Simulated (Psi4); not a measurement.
C₄H₈O₂S, charge +1, doublet, geometry from GFN2-xTB (a state made from the parent by changing its charge; the spin is typed, not shown lowest). Base run: M06-2X/def2-SV(P) run with Psi4 1.11.

Here is a job for Psi4.
```
memory 2 GB

molecule mol {
1 2
O     1.584263    0.872446   -0.693856
S     0.628463    0.416110    0.252199
O     0.770927    0.686945    1.638983
C    -1.105100    0.929852   -0.314077
C    -1.575331   -0.322857   -0.992326
C    -1.159793   -1.488091   -0.105267
C     0.335480   -1.439423    0.005232
H    -1.606482    1.160658    0.624303
H    -1.014021    1.806102   -0.950928
H    -2.664867   -0.269815   -1.115316
H    -1.138806   -0.418676   -1.988929
H    -1.450467   -2.454982   -0.536148
H    -1.629892   -1.414502    0.877864
H     0.764195   -1.971513    0.850674
H     0.871880   -1.647044   -0.919095
}

set {
  basis def2-sv(p)
  reference uks
}

energy('m06-2x')
print_variables()
```

Each row names what was changed in the base input (with any setting that the change needs).

```
change                                            ΔE vs base (eV)  point group used  SCF cycles
------------------------------------------------  ---------------  ----------------  ----------
base                                                         0.00                c1          10
jitter_ang = 0.002                                          -0.01                c1          13
molecule keys = symmetry c1, no_reorient, no_com             0.00                c1          10
molecule keys = no_reorient                                  0.00                c1          10
molecule keys = symmetry c1                                  0.00                c1          10
```

Open shells are given as the SCF converged; they aren't shown to be the lowest states, and a large step between rows can be another state.
